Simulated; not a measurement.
Calculated with an electronic-structure code (gas phase, PBE0-D4/def2-TZVP geometries, no zero-point term in ΔE). CBS: MP2 limit from def2 TZ/QZ plus the TZ coupled-cluster correction, frozen cores. Functionals use def2-TZVPP. B3LYP here is the variant with VWN-RPA as its local correlation; programs differ in this. HSE06 is defined as in plane-wave codes. Each species was taken in one conformer, which may not be the lowest.

`F[CH]([AlH2])[SiH3]` + `N=C(O)F` → `N=C(F)O[SiH3]` + `F[CH2][AlH2]`  (ligand exchange at the Si–C bond)

`F[CH]([AlH2])[SiH3]`:

```xyz
10

F    -1.284    1.369   -0.605
C    -0.674    0.342    0.148
Al   -0.892   -1.409   -0.748
Si    1.123    0.813    0.491
H    -1.179    0.307    1.127
H    -1.534   -1.480   -2.192
H    -0.382   -2.695    0.029
H     1.915    0.784   -0.769
H     1.227    2.169    1.091
H     1.681   -0.200    1.428
```

`N=C(O)F`:

Cartesian coordinates in Å:
```
N 0.577 0.771 -0.459
C -0.221 -0.095 -0.044
O -0.013 -0.902 0.983
F -1.414 -0.363 -0.555
H 0.211 1.274 -1.259
H 0.859 -0.685 1.334
```

`N=C(F)O[SiH3]`:

```xyz
9

N    -0.092   -0.540    1.818
C     0.418   -1.060    0.802
F     1.044   -2.214    0.913
O     0.471   -0.674   -0.468
Si   -0.191    0.750   -1.049
H    -0.550    0.345    1.628
H     0.433    1.900   -0.351
H     0.121    0.745   -2.491
H    -1.653    0.747   -0.802
```

`F[CH2][AlH2]`:

Z-matrix (Å, degrees):
```
C
Al 1 1.981
F 1 1.398 2 112.4
H 1 1.099 2 111.6 3 121.1
H 1 1.099 2 111.6 3 -121.1
H 2 1.589 1 117.1 3 -179.9
H 2 1.583 1 121.0 3 0.1
```

(1) Is it downhill or uphill in electronic energy at CCSD(T)/CBS, and by how much? (An estimate is asked.)

(2) What do these levels give: LDA (SPW92), B3LYP-D4, r2SCAN0-D4, HSE06-D4, PBE-QIDH, revPBE, r2SCAN, CCSD/def2-SVP, HF/def2-TZVPP, MP2/def2-TZVPP, HF/def2-QZVPP, MP2/CBS(def2)? (An estimate is asked.)

Largest T1 diagnostic among the species: 0.013.

Results:

(1) The program gave: Downhill: ΔE = -17.3 kcal/mol.

(2) The calculation gave: LDA (SPW92) -13.0, B3LYP-D4 -17.0, r2SCAN0-D4 -16.3, HSE06-D4 -14.4, PBE-QIDH -16.4, revPBE -13.4, r2SCAN -15.6, CCSD/def2-SVP -14.2, HF/def2-TZVPP -21.3, MP2/def2-TZVPP -17.7, HF/def2-QZVPP -21.9, MP2/CBS(def2) -17.8 kcal/mol.

From BLYP to BHLYP (50 % exact exchange), in def2-TZVPP and without D4, ΔE moves by −2.6 kcal/mol. In def2-TZVPP, CCSD(T) changes the Hartree–Fock value by +4.2 kcal/mol (the triples alone add +0.6 kcal/mol) and MP2 changes it by +3.6 kcal/mol. Leaving LDA and LC-ωPBE aside and taking each functional with its dispersion term where it has one, the values, not all of them listed here, spread over 5.4 kcal/mol, from BHLYP-D4 to PBE-D4.

Wall times of runs on species here (6 to 10 atoms): PBE-D4/def2-TZVPP single point (4 runs), 1.2 to 6 s each; CCSD(T)/def2-SVP single point (4 runs), 0.8 to 12 s each; BHLYP-D4/def2-TZVPP single point (4 runs), 1.4 to 11 s each; r2SCAN0-D4/def2-TZVPP single point (4 runs), 2.2 to 8 s each; PBE0-D4/def2-TZVP relaxation (4 runs), 11 to 96 s each; PBE0-D4/def2-TZVP vibrational analysis (4 runs), 36 s to 3.4 min each. They ran on 2 threads of various Arm Neoverse and Intel Xeon processors. The hosts were shared, and the program was a development build.
